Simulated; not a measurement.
Ionisation ladder of krypton, from Kr XXIII to Kr XXXVI. Each ion is in the ground configuration listed by NIST, and IE = E(next ion) - E(this ion), with E = 0 for the bare nucleus. Method: Dirac Kohn-Sham, BLYP, spin-unpolarised, spherical densities, finite nucleus; open shells fill j = l - 1/2 first; Fermi nuclear charge, rms radius 4.1884 fm; computed with a radial shooting solver on a logarithmic mesh with Libxc functionals.

[
 {"species": "Kr XXIII", "configuration": "[Ne] 3s2 3p2", "E (hartree)": "-2489.18086", "IE, Delta-SCF (eV)": "999.09", "<r> HOMO (bohr)": "0.439", "IE, NIST (eV)": "999", "kind": "semi-emp.", "error (eV)": "+0.1"},
 {"species": "Kr XXIV", "configuration": "[Ne] 3s2 3p1", "E (hartree)": "-2452.46507", "IE, Delta-SCF (eV)": "1051.0", "<r> HOMO (bohr)": "0.434", "IE, NIST (eV)": "1042", "kind": "semi-emp.", "error (eV)": "+9.0"},
 {"species": "Kr XXV", "configuration": "[Ne] 3s2", "E (hartree)": "-2413.84036", "IE, Delta-SCF (eV)": "1157.5", "<r> HOMO (bohr)": "0.446", "IE, NIST (eV)": "1155", "kind": "semi-emp.", "error (eV)": "+2.5"},
 {"species": "Kr XXVI", "configuration": "[Ne] 3s1", "E (hartree)": "-2371.30359", "IE, Delta-SCF (eV)": "1206.7", "<r> HOMO (bohr)": "0.442", "IE, NIST (eV)": "1205.2", "kind": "semi-emp.", "error (eV)": "+1.5"},
 {"species": "Kr XXVII", "configuration": "[Ne]", "E (hartree)": "-2326.95872", "IE, Delta-SCF (eV)": "2931.0", "<r> HOMO (bohr)": "0.157", "IE, NIST (eV)": "2929", "kind": "semi-emp.", "error (eV)": "+2.1"},
 {"species": "Kr XXVIII", "configuration": "[He] 2s2 2p5", "E (hartree)": "-2219.24691", "IE, Delta-SCF (eV)": "3078.0", "<r> HOMO (bohr)": "0.155", "IE, NIST (eV)": "3072", "kind": "semi-emp.", "error (eV)": "+6.0"},
 {"species": "Kr XXIX", "configuration": "[He] 2s2 2p4", "E (hartree)": "-2106.13131", "IE, Delta-SCF (eV)": "3227.3", "<r> HOMO (bohr)": "0.153", "IE, NIST (eV)": "3228", "kind": "semi-emp.", "error (eV)": "-0.7"},
 {"species": "Kr XXX", "configuration": "[He] 2s2 2p3", "E (hartree)": "-1987.52908", "IE, Delta-SCF (eV)": "3378.6", "<r> HOMO (bohr)": "0.152", "IE, NIST (eV)": "3380", "kind": "semi-emp.", "error (eV)": "-1.4"},
 {"species": "Kr XXXI", "configuration": "[He] 2s2 2p2", "E (hartree)": "-1863.36610", "IE, Delta-SCF (eV)": "3596.5", "<r> HOMO (bohr)": "0.146", "IE, NIST (eV)": "3584", "kind": "semi-emp.", "error (eV)": "+12.5"},
 {"species": "Kr XXXII", "configuration": "[He] 2s2 2p1", "E (hartree)": "-1731.19867", "IE, Delta-SCF (eV)": "3754.1", "<r> HOMO (bohr)": "0.145", "IE, NIST (eV)": "3752", "kind": "semi-emp.", "error (eV)": "+2.1"},
 {"species": "Kr XXXIII", "configuration": "[He] 2s2", "E (hartree)": "-1593.23786", "IE, Delta-SCF (eV)": "3980.7", "<r> HOMO (bohr)": "0.170", "IE, NIST (eV)": "3971", "kind": "semi-emp.", "error (eV)": "+9.7"},
 {"species": "Kr XXXIV", "configuration": "[He] 2s1", "E (hartree)": "-1446.95111", "IE, Delta-SCF (eV)": "4105.5", "<r> HOMO (bohr)": "0.168", "IE, NIST (eV)": "4109.1", "kind": "theory", "error (eV)": "-3.6"},
 {"species": "Kr XXXV", "configuration": "[He]", "E (hartree)": "-1296.07847", "IE, Delta-SCF (eV)": "17373.3", "<r> HOMO (bohr)": "0.0412", "IE, NIST (eV)": "17296.4", "kind": "theory", "error (eV)": "+76.9"},
 {"species": "Kr XXXVI", "configuration": "1s1", "E (hartree)": "-657.62148", "IE, Delta-SCF (eV)": "17894.8", "<r> HOMO (bohr)": "0.0408", "IE, NIST (eV)": "17936.2", "kind": "theory", "error (eV)": "-41.4"}
]

Reference values: NIST Atomic Spectra Database (exp. = measured, semi-emp. = semi-empirical, theory = theoretical value adopted there). The ionisation energy per charge of the ion left behind rises most, in proportion, at Kr XXXV ([He]), from 120.75 to 496.38 eV. Against the entries that are not theoretical the mean signed error is +0.2 % and the largest +0.9 %. Spin polarisation and multiplet splitting are left out, so open shells lie too high by an amount that depends on their filling.

Beside tabulated values, note that spin-unpolarised runs miss the spin-polarisation part of the exchange energy of open shells.

Run times: 14 timed runs behind this took 0.02 to 0.06 s of wall time each (median 0.04 s), on one thread (processor not recorded).
